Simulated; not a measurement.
Geometry optimisation, DFT PBE-D3(BJ), scalar-relativistic, plane waves, PAW.

input.yaml

```yaml
crystal:
  lattice:
    - [0.0, 5.43, 5.43]
    - [5.43, 0.0, 5.43]
    - [5.43, 5.43, 0.0]
  atoms:
    - { symbol: Si, position: [0.0, 0.0, 0.0] }
    - { symbol: Si, position: [0.125, 0.125, 0.125] }
    - { symbol: Si, position: [0.0, 0.0, 0.5] }
    - { symbol: Si, position: [0.125, 0.125, 0.625] }
    - { symbol: Si, position: [0.0, 0.5, 0.0] }
    - { symbol: Si, position: [0.125, 0.625, 0.125] }
    - { symbol: Si, position: [0.0, 0.5, 0.5] }
    - { symbol: Si, position: [0.125, 0.625, 0.625] }
    - { symbol: Si, position: [0.5, 0.0, 0.0] }
    - { symbol: Si, position: [0.625, 0.125, 0.125] }
    - { symbol: Si, position: [0.5, 0.0, 0.5] }
    - { symbol: Si, position: [0.625, 0.125, 0.625] }
    - { symbol: Si, position: [0.5, 0.5, 0.0] }
    - { symbol: Si, position: [0.625, 0.625, 0.125] }
    - { symbol: Si, position: [0.5, 0.5, 0.5] }
    - { symbol: Si, position: [0.625, 0.625, 0.625] }
    - { symbol: Si, position: [0.0643352, 0.3123182, 0.8101784] }
basis:
  ecutwfc: 420.0
kpoints:
  mp_grid: { grid: [2, 2, 2] }
hamiltonian:
  xc: pbe
  dispersion: d3bj
  pseudopotentials: { kind: paw, paw: { folder: soft_1 } }
scf:
  occupations: { method: gaussian, width: 0.02 }
  lower_state_search: "off"
relax:
  f_tol: 0.03
  max_steps: 60
  adjacent_minimum: "off"
```

Launched with:

```bash
$ dft run input.yaml --threads 1 --pin off --max-ram 3072MiB --backend cpu --events-out ev --progress --plain --runs-dir out
```

Task: Where does it end, and by what steps?

Result: It converged. The force dipped under the threshold on the way, but the program's further checks kept it going. Limits of this set-up: coarse k mesh. After 11 steps the energy has fallen by 0.971 eV; Si12 moved furthest, 0.48 Å.

```
step  energy less start (eV)  largest force component (eV/Å)  accepted
   0                  0.0000                           2.209       yes
   1                 -0.7015                           0.963       yes
   2                 -0.9413                           0.119       yes
   3                 -0.9525                           0.086       yes
   4                 -0.9564                           0.044       yes
   5                 -0.9455                           0.179        no
   6                 -0.9587                           0.022       yes
   7                 -0.9597                           0.092       yes
   8                 -0.9635                           0.054       yes
   9                 -0.9693                           0.066       yes
  10                 -0.9710                           0.023       yes
  11                 -0.9710                           0.023       yes
```

```xyz
17
Lattice="0.0000 5.4300 5.4300 5.4300 0.0000 5.4300 5.4300 5.4300 0.0000" Properties=species:S:1:pos:R:3
Si -0.057 0.055 -0.037
Si 1.459 1.524 1.255
Si 2.958 2.470 -0.244
Si 3.905 3.969 1.255
Si 2.751 0.056 2.772
Si 3.949 1.480 4.196
Si 5.373 2.676 2.771
Si 6.889 3.969 4.240
Si 0.061 2.778 2.654
Si 1.308 4.123 4.090
Si 2.654 5.368 2.654
Si 4.350 6.512 3.796
Si 2.593 2.836 5.552
Si 4.054 4.123 6.837
Si 5.491 5.368 5.492
Si 6.738 6.804 6.837
Si 5.920 4.938 2.224
```

Whether the end is a true minimum wasn't checked by a vibrational analysis.

Run time: 48 s on 1 thread of Arm Neoverse V2, with other jobs on the host, peak memory 0.49 GiB.
